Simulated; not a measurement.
Reactions of C$_{2}$H$_{9}$NOSi, SMILES `CN[SiH2]OC`.

Isolated molecules relaxed with PBE0-D4/def2-TZVP; ΔE leaves out vibrations. CCSD(T)/CBS adds triple-zeta CCSD(T) − MP2 to the extrapolated MP2 energy (def2 sets, frozen cores). This one scheme is used for every species. DFT in def2-TZVPP. Triplets are unrestricted, without spin–orbit coupling. For Ga, K outer-core shells are correlated without core-valence functions, which leaves a few kJ/mol of doubt a bond. Scalar relativity is left out up to krypton. One conformer a species, not always the lowest.

```
                                                   reaction  B2PLYP (kcal/mol)  PBE0-D4 (kcal/mol)  PBE-D4 (kcal/mol)  CCSD/CBS(def2) (kcal/mol)  CCSD(T)/CBS(def2) (kcal/mol)
         `CN[SiH2]OC` + `[OH][K]` → `C[O][K]` + `CN[SiH2]O`               -1.2                -1.5               -1.6                        0.4                           0.4
                               `CN[SiH2]OC` → `CN[SiH](C)O`              -23.9               -24.9              -24.3                      -25.1                         -25.3
             `CN[SiH2]OC` → `[CH2]` (triplet) + `CO[SiH2]N`               92.3                94.3               96.7                       91.6                          94.3
          `CN[SiH2]OC` + `C=NCNC` → `C=N[SiH2]NC` + `CNCOC`               17.0                16.3               16.0                       17.6                          17.5
`CN[SiH2]OC` + `O[BH][GaH2]` → `CO[SiH2]BO` + `C[NH][GaH2]`                0.8                 1.1               -0.5                        1.5                           0.7
               `CN[SiH2]OC` + CH₃OH → `CO[SiH2]OC` + CH₃NH₂              -11.4                -9.7               -9.4                      -11.0                         -10.7
      `CN[SiH2]OC` + `CB(N)CCl` → `CN[SiH2]CCl` + `COB(C)N`               -0.1                -1.2               -1.2                       -0.2                          -0.2
```

Largest T1 diagnostic: 0.015, for `C[NH][GaH2]`.

Wall-clock times of runs on species here (3 to 14 atoms): PBE-D4/def2-TZVPP single point (19 runs), 0.5 to 7.5 s each on 2 to 4 threads, plus one NVIDIA H100 GPU for one of the runs; PBE0-D4/def2-TZVP vibrational analysis (11 runs), 1.9 s to 3.7 min each on 2 to 4 threads. They ran on various AMD EPYC, Arm Neoverse and Intel Xeon processors (where recorded). Some hosts and some GPUs were shared, so the times are rough. The program was a development build.
